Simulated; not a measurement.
Reactions of `BC(F)BC`.

Calculated with an electronic-structure code (gas phase, PBE0-D4/def2-TZVP geometries, no zero-point term in ΔE). CBS: MP2 limit from def2 TZ/QZ plus the TZ coupled-cluster correction, frozen cores. This one scheme is used for every species. Functionals use def2-TZVPP. For Br outer-core shells are correlated without core-valence functions, which leaves a few kJ/mol of doubt a bond. Scalar relativity is left out up to krypton. Each species was taken in one conformer, which may not be the lowest. Close contacts that the SMILES don't draw, and that count in the energies: Br···B 2.66 Å in `B[SiH](F)Br`; H···B 1.34 Å in `BB[SiH2]O`.

```json
{"reaction": "`BC(F)BC` + `O[Si](F)(Cl)O[SiH3]` → `B[Si](F)(Cl)O[SiH3]` + `CBC(O)F`", "CCSD(T)/CBS(def2) (kJ/mol)": "216"}
{"reaction": "`BC(F)BC` + `C[Si](O)(O)O` → `BO[Si](C)(O)O` + `CBCF`", "CCSD(T)/CBS(def2) (kJ/mol)": "?"}
{"reaction": "`BC(F)BC` + `C[SiH](F)Br` → `B[SiH](F)Br` + `CBC(C)F`", "CCSD(T)/CBS(def2) (kJ/mol)": "86"}
{"reaction": "`BC(F)BC` + `CB[SiH2]O` → `BB[SiH2]O` + `CBC(C)F`", "CCSD(T)/CBS(def2) (kJ/mol)": "?"}
{"reaction": "`BC(F)BC` + `[BH2][AlH][OH]` → `B[O][AlH][BH2]` + `CBCF`", "CCSD(T)/CBS(def2) (kJ/mol)": "-123"}
{"reaction": "`BC(F)BC` + `[SiH3]CC1[SiH2][SiH2]1` → `CBC1[SiH2][SiH2]1` + `BC(F)C[SiH3]`", "CCSD(T)/CBS(def2) (kJ/mol)": "-55"}
{"reaction": "`BC(F)BC` + `[SiH3]CC([SiH3])Cl` → `CBC([SiH3])Cl` + `BC(F)C[SiH3]`", "CCSD(T)/CBS(def2) (kJ/mol)": "?"}
{"reaction": "`BC(F)BC` + `[AlH2][CH2][SiH3]` → `C[BH][AlH2]` + `BC(F)C[SiH3]`", "CCSD(T)/CBS(def2) (kJ/mol)": "108"}
{"reaction": "`BC(F)BC` + `O[SiH](Cl)[SiH2]F` → `CB[SiH](O)Cl` + `BC(F)[SiH2]F`", "CCSD(T)/CBS(def2) (kJ/mol)": "26"}
{"reaction": "`BC(F)BC` + H–F → `BC(F)F` + `BC`", "CCSD(T)/CBS(def2) (kJ/mol)": "101"}
```

Task: Fill in the missing values. (Estimate.)

Result: Computed: `BC(F)BC` + `C[Si](O)(O)O` → `BO[Si](C)(O)O` + `CBCF`: -118.1 kJ/mol; `BC(F)BC` + `CB[SiH2]O` → `BB[SiH2]O` + `CBC(C)F`: +20.1 kJ/mol; `BC(F)BC` + `[SiH3]CC([SiH3])Cl` → `CBC([SiH3])Cl` + `BC(F)C[SiH3]`: -7.3 kJ/mol.

Largest T1 diagnostic: 0.014, for `B[O][AlH][BH2]`.

Wall-clock times of runs on species here (2 to 15 atoms): PBE0-D4/def2-TZVPP single point (27 runs), 0.15 to 6.5 s each on 2 to 4 threads, plus one NVIDIA H100 GPU for 4 of the runs; PBE0-D4/def2-TZVP vibrational analysis (17 runs), 1.2 s to 5.4 min each on 2 to 4 threads. They ran on various AMD EPYC, Arm Neoverse and Intel Xeon processors (where recorded). Some hosts and some GPUs were shared, so the times are rough. The program was a development build.
